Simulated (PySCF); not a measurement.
A single conformation, gas phase, rapidly exchanging positions averaged, non-relativistic. Geometry from GFN2-xTB; NMR shieldings at PBE0/pcSseg-1/GIAO; PySCF 2.14.

Chemical shifts δ = σref − σ; ¹H (σ = 31.72 ppm), ¹³C (σ = 186.93 ppm) vs TMS, all at this level. Shifts are as computed. Against solution values, carbons near 30 ppm lie about +3 ppm off and those near 130 ppm about +5 ppm. Of 1211 compounds with measured shifts, 218 miss one by over three times the rms of a fit or turn the order of signals round; such compounds aren't used in these exercises.

Question: Order these molecules by the shift of their most shielded carbon, lowest δ first.
A. C[C@@H]1C[C@@H]2C=C(F)[C@H]1CC2
B. C=CCC(=O)/C=C/[SiH](C)C
C. C=CCC1=CC(=O)CC1
D. C=C[Si@H](Cl)C(=C)O[SiH3]

Answer: B (-2.5 ppm, methyl carbon bonded to Si), A (25.5 ppm, methyl carbon), C (33.1 ppm, allylic sp3 CH2), D (108.2 ppm, β carbon of an enol-ether or enamine type C=C).

Question: Order these molecules by the shift of their most deshielded carbon, lowest δ first.
A. C=C[Si@H](Cl)C(=C)O[SiH3]
B. C=CCC1=CC(=O)CC1
C. C=CCC(=O)/C=C/[SiH](C)C

Answer: A (168.9 ppm, alkene carbon bearing oxygen), C (196.6 ppm, ketone carbonyl carbon), B (210.7 ppm, ketone carbonyl carbon).

Question: How many ¹³C and ¹H signals does each give (equivalence by symmetry and fast rotation, but not about amide C–N or C=N bonds)? `C=C[Si@H](Cl)C(=C)O[SiH3]`, `C=CCC(=O)/C=C/[SiH](C)C`, `C[C@@H]1C[C@@H]2C=C(F)[C@H]1CC2`, `C=CCC1=CC(=O)CC1`

Answer: C=C[Si@H](Cl)C(=C)O[SiH3]: 4 C, 7 H; C=CCC(=O)/C=C/[SiH](C)C: 7 C, 8 H; C[C@@H]1C[C@@H]2C=C(F)[C@H]1CC2: 9 C, 11 H; C=CCC1=CC(=O)CC1: 8 C, 7 H.

Run times: 4 timed runs behind this (PBE0/pcSseg-1 NMR shielding; inputs of 17 to 24 atoms) took 28 s to 3.4 min of wall time each, on one thread of various Arm Neoverse and Intel Xeon processors (where recorded). Some hosts were shared with other jobs.
